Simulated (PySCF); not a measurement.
# ¹⁷O chemical shifts

Computational details: PBE0/pcSseg-1 with gauge-including orbitals, geometry: GFN2-xTB, in PySCF 2.14.0 with density-fitted response routines (no relativistic terms, in vacuum, rapidly exchanging positions averaged, one computed conformer).

Shieldings were converted by a linear fit to measured shifts: ¹⁷O: δ = 266.70 − 0.911σ (rms 10.7 ppm, 155 shifts, 12.2 ppm with the 3 outliers that the fit left out vs liquid water, solution or neat liquid). Occasional misses reach two or three times the rms, and more in compound classes unlike the fitted ones.

Question: Give the ¹⁷O shifts of `COC[P@@](C)(=O)C(F)(F)F`, `C[C@H](C(=O)C[SiH3])C(Cl)(Cl)Cl`, `CC(=O)c1cpccn1`, `OC[C@@H]1CCC[C@@H](CO)C1`, `C#CC[P@@H](C)=O`, `OC[C@@H]1CC[C@H]2CCC[C@H]21`.

Answer: 
| compound | environment | δ (ppm) |
| --- | --- | --- |
| [CH3:1][O:2][CH2:3][P@@:4]([CH3:5])(=[O:6])[C:7]([F:8])([F:9])[F:10] | O6: P=O oxygen | 53.6 |
| [CH3:1][O:2][CH2:3][P@@:4]([CH3:5])(=[O:6])[C:7]([F:8])([F:9])[F:10] | O2: ether oxygen | -42.7 |
| C[C@H](C(=O)C[SiH3])C(Cl)(Cl)Cl | ketone oxygen | 552.1 |
| CC(=O)c1cpccn1 | ketone oxygen | 563.0 |
| OC[C@@H]1CCC[C@@H](CO)C1 | alcohol oxygen (×2) | -3.5 |
| C#CC[P@@H](C)=O | P=O oxygen | 59.8 |
| OC[C@@H]1CC[C@H]2CCC[C@H]21 | alcohol oxygen | 2.7 |

Question: Order these by ¹⁷O shift, lowest first.
A. CN(C)c1cocp1
B. C#C[P@](C)(=N)CC(C)=O
C. C=CC1(CO)CCCCC1
D. CC1=C[P@]1(C)=O

Answer: C (-16.1 ppm, alcohol oxygen), D (64.1 ppm, P=O oxygen), A (272.1 ppm, aromatic ring oxygen), B (569.7 ppm, ketone oxygen).

Cost: 10 timed runs behind this (PBE0/pcSseg-1 NMR shielding; inputs of 13 to 26 atoms) took 14 s to 3.6 min of wall time each (median 58 s), on one thread of Arm Neoverse V1 or Intel Xeon at 2.5 GHz (where recorded). Some hosts were shared with other jobs.
